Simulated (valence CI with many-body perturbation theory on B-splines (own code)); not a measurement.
Mc³⁴⁺: calculated level list

Computed by configuration interaction combined with many-body perturbation theory (CI+MBPT): three valence electrons over a frozen Dirac-Fock core [Xe] 4f14 5d10, a basis of 8 s, 8 p, 9 d, 9 f, 6 g, 3 h, 2 i functions for each j, with the one-electron correlation potential Σ1 (screened to all orders), the two-electron term Σ2, the three-electron term Σ3, Breit, model QED; selected single and double excitations, second order for the rest, scaled by the run's own slope (own B-spline code, finite nucleus).

The last digits are not significant, and no measured levels were compared; by estimate large intervals hold to a few tenths of a per cent, small ones and those within an open d or f shell to about a per cent. The start configuration was taken from a lighter ion of the sequence.

Levels 46 to 62 of 62, with energies above the lowest level, (5f5/2^3) J=9/2. "Leading %" is the weight of the configuration and term that name the level; weights of strongly mixed levels are sums over their largest components and can fall short. In the jj column 3d3/2^4 stands for four electrons in 3d with j = 3/2. Lifetimes count E1, E2, E3, M1 and M2 decay at the calculated energies, and are blank where another channel may lead or the interval is too uncertain; long ones can be off by a factor of two.

| No. | Configuration | Term | J | E (cm⁻¹) | Leading % | Second component | Lifetime | g | Leading jj |
| --- | --- | --- | --- | --- | --- | --- | --- | --- | --- |
| 46 | 5f³ | ²H° | 11/2 | 290500 | 52 | 33 % 5f³ ⁴G° | 40.0 μs | 1.122 | 5f7/2^3 (96 %) |
| 47 | 5f³ | ²D° | 3/2 | 291550 | 44 | 38 % 5f³ ²P° |  | 1.106 | 5f7/2^3 (99 %) |
| 48 | 5f²6s | ²H | 9/2 | 293950 | 47 | 30 % 5f²6s ⁴F | 827 ns | 1.074 | 5f5/2 5f7/2 6s (99 %) |
| 49 | 5f²6s | ⁴F | 5/2 | 294600 | 56 | 32 % 5f²6s ²F | 942 ns | 1.016 | 5f5/2 5f7/2 6s (97 %) |
| 50 | 5f²6s | ²F | 7/2 | 299330 | 43 | 39 % 5f²6s ²G | 527 ns | 0.996 | 5f5/2 5f7/2 6s (98 %) |
| 51 | 5f²6s | ²I | 13/2 | 312600 | 59 | 41 % 5f²6s ⁴H | 1.17 μs | 1.137 | 5f5/2 5f7/2 6s (91 %) |
| 52 | 5f²6s | ⁴P | 3/2 | 315340 | 62 | 18 % 5f²6s ²D | 774 ns | 1.353 | 5f5/2 5f7/2 6s (97 %) |
| 53 | 5f²6s | ⁴P | 5/2 | 315390 | 49 | 36 % 5f²6s ²F | 612 ns | 1.269 | 5f5/2 5f7/2 6s (100 %) |
| 54 | 5f²6s | ²I | 11/2 | 320050 | 72 | 26 % 5f²6s ²H | 802 ns | 0.967 | 5f5/2 5f7/2 6s (98 %) |
| 55 | 5f²6s | ²P | 3/2 | 328440 | 43 | 32 % 5f²6s ⁴P | 230 ns | 1.293 | 5f5/2 5f7/2 6s (96 %) |
| 56 | 5f³ | ²F° | 5/2 | 328830 | 63 | 26 % 5f³ ²D° | 32.3 μs | 0.991 | 5f7/2^3 (73 %) |
| 57 | 5f²6s | ²P | 1/2 | 338020 | 74 | 24 % 5f²6s ⁴P | 218 ns | 1.173 | 5f5/2 5f7/2 6s (98 %) |
| 58 | 5f³ | ²F° | 7/2 | 341920 | 63 | 20 % 5f³ ²G° | 18.1 μs | 1.114 | 5f7/2^3 (90 %) |
| 59 | 5f²6s | ⁴H | 13/2 | 375270 | 59 | 41 % 5f²6s ²I | 850 ns | 1.164 | 5f7/2^2 6s (91 %) |
| 60 | 5f²6s | ⁴F | 9/2 | 377340 | 53 | 43 % 5f²6s ²G | 995 ns | 1.219 | 5f7/2^2 6s (99 %) |
| 61 | 5f²6s | ²H | 11/2 | 388380 | 59 | 27 % 5f²6s ²I | 358 ns | 1.048 | 5f7/2^2 6s (96 %) |
| 62 | 5f²6s | ²F | 7/2 | 389080 | 55 | 32 % 5f²6s ²G | 420 ns | 1.056 | 5f7/2^2 6s (99 %) |

Run time: the calculation behind this took 2.9 min of wall time on one thread of Intel Xeon at 2.3 GHz. The host was shared with other jobs, which can slow a run.
